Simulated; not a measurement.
Consider the redistribution: `C[Se][Ti]([OH])([F])[F]` + `NB(F)F` → `C[Se]B(F)F` + `[NH2][Ti]([OH])([F])[F]`.

Program: an electronic-structure code. Geometries: PBE0-D4/def2-TZVP. ΔE: electronic, gas phase. CCSD(T)/CBS is the MP2 limit (def2-TZVPP, def2-QZVPP) plus CCSD(T) − MP2 in def2-TZVPP, frozen cores. Functionals use def2-TZVPP. B3LYP here is the variant with VWN-RPA as its local correlation; programs differ in this. For Se, Ti outer-core shells are correlated without core-valence functions, which leaves a few kJ/mol of doubt a bond. Scalar relativity is left out up to krypton. Each species was taken in one conformer, which may not be the lowest.

```
          level  ΔE (kJ/mol)
       B3LYP-D4         91.9
        ωB97X-V         81.1
        ωB97M-V         85.4
         B2PLYP         94.9
          B3LYP         90.3
 MP2/def2-TZVPP         93.6
CCSD/def2-TZVPP         83.1
  HF/def2-QZVPP         86.5
```

**Question.** What does CCSD(T)/CBS give? (Best estimate.)

**Answer.** The calculation gave: +87.6 kJ/mol. The listed levels differ from it by 4.3, -6.5, -2.2, 7.3, 2.7, 6.0, -4.5, -1.1 kJ/mol.

Largest T1 diagnostic among the species: 0.024, so the coupled-cluster value is less sure than usual.

CCSD(T)/CBS has its own doubt, a few kJ/mol and more with outer-core shells, so smaller differences from it don't rank the levels.

Wall-clock times of runs on species here (6 to 10 atoms): PBE0-D4/def2-TZVPP single point (4 runs), 1.1 to 4.7 s each on 2 to 4 threads, plus one NVIDIA H100 GPU for one of the runs; PBE0-D4/def2-TZVP vibrational analysis (3 runs), 41 s to 1.8 min each on 2 to 4 threads. They ran on AMD EPYC 7R13 or Arm Neoverse V1 (where recorded). Some hosts and some GPUs were shared, so the times are rough. The program was a development build.
